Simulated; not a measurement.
`[CH3][GaH][BH]N`. The species carries charge 0 and has multiplicity 1.

```xyz
11

C     1.848    0.815    0.798
Ga   -0.122    0.636    0.708
B    -1.126   -0.948   -0.221
N    -1.560   -0.974   -1.541
H     2.149    1.776    0.371
H     2.381    0.019    0.276
H     2.172    0.824    1.843
H    -0.903    1.779    1.486
H    -1.361   -1.942    0.418
H    -1.440   -0.220   -2.197
H    -2.040   -1.765   -1.941
```

(1) What are the harmonic wavenumbers in cm⁻¹ at PBE0-D4/def2-TZVP (finite differences of forces, unscaled)? (Best estimate.)

(2) Is this a minimum?

(3) Give the ideal-gas thermochemistry at 298.15 K and 1 bar (rigid rotor, harmonic oscillator; point group C1, symmetry number 1).

(4) And at 400, 500, 600, 800 and 1000 K?

Answers

(1) The program gave: 44, 47, 117, 195, 392, 465, 475, 561, 612, 639, 655, 784, 888, 921, 1148, 1214, 1347, 1443, 1449, 1652, 1890, 2540, 3040, 3113, 3145, 3596, 3688.

(2) Yes, all 27 modes are real.

(3) Zero-point energy 215.7 kJ/mol; H(298) − E = 237.8 kJ/mol; entropy 361.7 J/(mol·K), of which translation 167.9, rotation 109.5, vibration 84.3; G(298) − E = 129.9 kJ/mol. Modes under 100 cm⁻¹ are hindered rotations or soft bends, so the harmonic entropy is rough.

(4) 
| T (K) | H − E (kJ/mol) | S (J/mol/K) | G − E (kJ/mol) |
| --- | --- | --- | --- |
| 400 | 250.0 | 397.0 | 91.2 |
| 500 | 263.9 | 427.9 | 50.0 |
| 600 | 279.2 | 455.8 | 5.8 |
| 800 | 313.4 | 504.8 | -90.4 |
| 1000 | 351.1 | 546.8 | -195.7 |

Wall-clock times of runs on this molecule (11 atoms): PBE0-D4/def2-TZVP relaxation, 40 s; PBE0-D4/def2-TZVP vibrational analysis, 97 s. They ran on 4 threads of Arm Neoverse V2. The hosts were shared, and the program was a development build.
